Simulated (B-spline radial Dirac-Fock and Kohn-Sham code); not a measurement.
**Magnetic form factor of the 3d shell of Hs⁸⁵⁺**

System: hassium as Hs⁸⁵⁺ in the configuration 1s2 2s2 2p6 3s2 3p6 3d5 (predicted ground configuration).

Level of theory: relativistic Hartree-Fock (Dirac-Fock) wave functions, averaged over the configuration; a B-spline atomic structure program. ⟨j_K⟩ is the integral of the 3d radial density with the spherical Bessel function j_K(4πsr), s = sin θ/λ.

```csv
s (Å⁻¹),⟨j0⟩,⟨j2⟩,⟨j4⟩
0,1.0000,0.0000,0.0000
0.09,0.9992,0.0003,0.0000
0.11,0.9988,0.0005,0.0000
0.14,0.9981,0.0008,0.0000
0.17,0.9972,0.0011,0.0000
0.2,0.9961,0.0015,0.0000
0.25,0.9940,0.0024,0.0000
0.3,0.9913,0.0035,0.0000
0.36,0.9875,0.0050,0.0000
0.44,0.9814,0.0074,0.0000
0.53,0.9731,0.0107,0.0000
0.64,0.9611,0.0154,0.0001
0.77,0.9441,0.0221,0.0002
0.94,0.9179,0.0322,0.0004
1.13,0.8835,0.0454,0.0009
1.37,0.8336,0.0640,0.0019
```

Radial moments of the shell: ⟨r²⟩ = 0.01316, ⟨r⁴⟩ = 0.0002904, ⟨r⁶⟩ = 9.648e-06 in powers of bohr.

Values without a named source are computed, but for edge energies of neutral atoms, which are taken from tables.
